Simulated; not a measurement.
Computed with an electronic-structure code on PBE0-D4/def2-TZVP structures; ΔE is electronic, products minus reactants. CCSD(T)/CBS adds triple-zeta CCSD(T) − MP2 to the extrapolated MP2 energy (def2 sets, frozen cores). DFT in def2-TZVPP. B3LYP here is the variant with VWN-RPA as its local correlation; programs differ in this. Each species was taken in one conformer, which may not be the lowest.

`F[B]([AlH2])[SiH3]` + `NC(O)=S` → `NC(=S)[O][AlH2]` + `FB[SiH3]`  (cleavage of the Al–B bond)

```json
{"level": "r2SCAN-D4", "ΔE (kJ/mol)": "-145.5", "difference from CCSD(T)/CBS": "5.0"}
{"level": "PBE0-D4", "ΔE (kJ/mol)": "-133.6", "difference from CCSD(T)/CBS": "16.9"}
{"level": "ωB97X-V", "ΔE (kJ/mol)": "-145.3", "difference from CCSD(T)/CBS": "5.2"}
{"level": "ωB97M-V", "ΔE (kJ/mol)": "-148.8", "difference from CCSD(T)/CBS": "1.7"}
{"level": "B2PLYP", "ΔE (kJ/mol)": "-154.9", "difference from CCSD(T)/CBS": "-4.4"}
{"level": "PBE", "ΔE (kJ/mol)": "-126.6", "difference from CCSD(T)/CBS": "23.9"}
{"level": "r2SCAN", "ΔE (kJ/mol)": "-145.2", "difference from CCSD(T)/CBS": "5.3"}
{"level": "PBE0", "ΔE (kJ/mol)": "-132.5", "difference from CCSD(T)/CBS": "18.0"}
{"level": "B3LYP", "ΔE (kJ/mol)": "-149.2", "difference from CCSD(T)/CBS": "1.3"}
{"level": "HF/def2-TZVPP", "ΔE (kJ/mol)": "-163.1", "difference from CCSD(T)/CBS": "-12.6"}
{"level": "MP2/def2-TZVPP", "ΔE (kJ/mol)": "-160.0", "difference from CCSD(T)/CBS": "-9.5"}
{"level": "SCS-MP2/def2-TZVPP", "ΔE (kJ/mol)": "-160.0", "difference from CCSD(T)/CBS": "-9.5"}
{"level": "HF/def2-QZVPP", "ΔE (kJ/mol)": "-165.6", "difference from CCSD(T)/CBS": "-15.1"}
{"level": "MP2/def2-QZVPP", "ΔE (kJ/mol)": "-161.1", "difference from CCSD(T)/CBS": "-10.6"}
{"level": "SCS-MP2/def2-QZVPP", "ΔE (kJ/mol)": "-160.9", "difference from CCSD(T)/CBS": "-10.4"}
{"level": "CCSD/CBS(def2)", "ΔE (kJ/mol)": "-152.0", "difference from CCSD(T)/CBS": "-1.5"}
{"level": "CCSD(T)/CBS", "ΔE (kJ/mol)": "-150.5", "difference from CCSD(T)/CBS": "0"}
```

Largest T1 diagnostic among the species: 0.017.

From PBE to PBE0 (25 % exact exchange), in def2-TZVPP and without D4, ΔE moves by −5.9 kJ/mol. In def2-TZVPP, CCSD(T) changes the Hartree–Fock value by +13.0 kJ/mol (the triples alone add +1.5 kJ/mol) and MP2 changes it by +3.1 kJ/mol.

CCSD(T)/CBS has its own doubt, a few kJ/mol and more with outer-core shells, so smaller differences from it don't rank the levels.

Wall-clock times of runs on species here (7 to 9 atoms): PBE0-D4/def2-TZVPP single point (4 runs), 1.2 to 3.4 s each on 2 to 4 threads; wB97X-V/def2-TZVPP single point (4 runs), 3.4 to 11 s each on 2 to 4 threads; B97M-V/def2-TZVPP single point (3 runs), 3.6 to 13 s each on 2 threads; MP2/def2-QZVPP single point (4 runs), 8.5 to 22 s each on 2 to 4 threads; PBE0-D4/def2-TZVP relaxation (4 runs), 7.5 to 95 s each on 2 to 4 threads; PBE0-D4/def2-TZVP vibrational analysis (3 runs), 35 s to 2.2 min each on 2 threads. They ran on Arm Neoverse V1 or Arm Neoverse V2 (where recorded). Some hosts were shared, and the program was a development build.
